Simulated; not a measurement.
All-electron atom: W3+ in [Xe] 4f14 5d3 (the NIST ground configuration). Calculated with a radial shooting solver on a logarithmic mesh with Libxc functionals: scalar-relativistic Kohn-Sham, r2SCAN, spin-unpolarised, spherical densities, finite nucleus; meta-GGA in the generalised Kohn-Sham scheme; Fermi nuclear charge, rms radius 5.3658 fm.

Normalised radial functions P(r) = r R(r), r in bohr:

```
   r/bohr * 4f (the largest magnitude, 1.31, reaches the edge; | marks zero)
 0.002874 *
 0.003319 *
 0.003833 *
 0.004426 *
 0.005112 *
 0.005904 *
 0.006764 *
 0.007812 *
 0.009021 *
  0.01042 *
  0.01203 *
   0.0139 *
  0.01605 *
  0.01853 *
   0.0214 *
  0.02472 *
  0.02855 *
  0.03297 *
  0.03808 *
  0.04397 |*
  0.05079 |*
  0.05865 | *
  0.06774 | *
  0.07823 |   *
  0.09034 |     *
   0.1043 |       *
   0.1205 |          *
   0.1392 |              *
   0.1607 |                    *
   0.1856 |                          *
   0.2143 |                                *
   0.2475 |                                       *
   0.2859 |                                             *
   0.3302 |                                                  *
   0.3813 |                                                     *
   0.4404 |                                                      *
   0.5086 |                                                    *
   0.5873 |                                                *
   0.6729 |                                           *
   0.7771 |                                     *
   0.8975 |                              *
    1.036 |                       *
    1.197 |                 *
    1.382 |            *
    1.597 |        *
    1.844 |    *
    2.129 |  *
    2.459 | *
     2.84 |*
     3.28 *
    3.788 *
    4.375 *
    5.052 *
    5.835 *
```

4f: eigenvalue -62.675 eV, 0 radial nodes, <r> = 0.606 bohr, 90 % of the charge inside 1.00 bohr.

The calculation behind this needed 0.21 s of wall time on one thread (processor not recorded).
